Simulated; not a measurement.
Born–Oppenheimer molecular dynamics of C₃H₉AlBF (15 atoms, charge 0, multiplicity 1). It starts from a relaxed structure.

The calculation used RKS CAM-B3LYP/STO-3G.

| Quantity | Value |
| --- | --- |
| ensemble | NVE (velocity Verlet) |
| time step | 0.25 fs |
| steps asked | 500 |
| starting velocities drawn for | 700 K |
| seed | 801316 |

First frame:

```xyz
15
Properties=species:S:1:pos:R:3
C -1.406 -1.742 -0.301
B -0.133 -1.431 0.573
C 0.036 -0.135 1.351
F -1.100 0.672 1.597
Al 1.308 0.755 0.132
C 0.665 2.127 -1.015
H -2.153 -0.942 -0.277
H -1.883 -2.657 0.075
H -1.146 -1.945 -1.349
H 0.778 -2.168 0.540
H 0.650 -0.235 2.273
H 2.750 0.383 0.226
H 1.141 3.088 -0.794
H -0.416 2.275 -0.936
H 0.888 1.905 -2.064
```

Question: What does the run give?

Answer: All steps were run.

```yaml
steps_done: 500
time_covered: 125 fs
mean_temperature_over_the_second_half: 370 K
spread_of_the_potential_energy_over_the_second_half: 7.6 meV per atom
mean_potential_energy_of_the_second_half_above_the_start: 37.0 meV per atom
```

The conserved energy stayed within 0.074 meV per atom of its start (net change 0.022 meV per atom), so the integration is sound. The temperature averaged 0.53 of the 700 K drawn at the start: a run that starts near a minimum puts about half its kinetic energy into the potential. A run of 0.12 ps of so small a system gives no equilibrium averages. Limits of this set-up: minimal basis.

Question: What happens to the structure?

Answer: The same pairs are bonded in the first frame and the last. Pairs count as bonded within 1.25 times the sum of covalent radii (0.12 Å more for H–H). Another seed would give other details.

Question: How do temperature and energy run in time?

Answer: 
```json
{"time (fs)": "0.0", "T (K)": "700", "potential energy less start (eV)": "0.000", "conserved less start (meV/atom)": "0.00"}
{"time (fs)": "6.2", "T (K)": "237", "potential energy less start (eV)": "0.779", "conserved less start (meV/atom)": "0.07"}
{"time (fs)": "12.5", "T (K)": "303", "potential energy less start (eV)": "0.668", "conserved less start (meV/atom)": "0.06"}
{"time (fs)": "18.8", "T (K)": "501", "potential energy less start (eV)": "0.335", "conserved less start (meV/atom)": "0.02"}
{"time (fs)": "25.0", "T (K)": "358", "potential energy less start (eV)": "0.575", "conserved less start (meV/atom)": "0.05"}
{"time (fs)": "31.2", "T (K)": "317", "potential energy less start (eV)": "0.645", "conserved less start (meV/atom)": "0.06"}
{"time (fs)": "37.5", "T (K)": "371", "potential energy less start (eV)": "0.553", "conserved less start (meV/atom)": "0.04"}
{"time (fs)": "43.8", "T (K)": "302", "potential energy less start (eV)": "0.670", "conserved less start (meV/atom)": "0.05"}
{"time (fs)": "50.0", "T (K)": "447", "potential energy less start (eV)": "0.425", "conserved less start (meV/atom)": "0.04"}
{"time (fs)": "56.2", "T (K)": "337", "potential energy less start (eV)": "0.611", "conserved less start (meV/atom)": "0.05"}
{"time (fs)": "62.5", "T (K)": "285", "potential energy less start (eV)": "0.697", "conserved less start (meV/atom)": "0.05"}
{"time (fs)": "68.8", "T (K)": "457", "potential energy less start (eV)": "0.408", "conserved less start (meV/atom)": "0.04"}
{"time (fs)": "75.0", "T (K)": "335", "potential energy less start (eV)": "0.613", "conserved less start (meV/atom)": "0.06"}
{"time (fs)": "81.2", "T (K)": "325", "potential energy less start (eV)": "0.632", "conserved less start (meV/atom)": "0.05"}
{"time (fs)": "87.5", "T (K)": "417", "potential energy less start (eV)": "0.475", "conserved less start (meV/atom)": "0.04"}
{"time (fs)": "93.8", "T (K)": "305", "potential energy less start (eV)": "0.665", "conserved less start (meV/atom)": "0.07"}
{"time (fs)": "100.0", "T (K)": "352", "potential energy less start (eV)": "0.586", "conserved less start (meV/atom)": "0.05"}
{"time (fs)": "106.2", "T (K)": "499", "potential energy less start (eV)": "0.338", "conserved less start (meV/atom)": "0.02"}
{"time (fs)": "112.5", "T (K)": "242", "potential energy less start (eV)": "0.771", "conserved less start (meV/atom)": "0.07"}
{"time (fs)": "118.8", "T (K)": "395", "potential energy less start (eV)": "0.513", "conserved less start (meV/atom)": "0.04"}
{"time (fs)": "125.0", "T (K)": "377", "potential energy less start (eV)": "0.543", "conserved less start (meV/atom)": "0.02"}
```

The run took 24 min on 1 thread of Arm Neoverse V1, with other jobs on the host, peak memory 0.1 GiB.
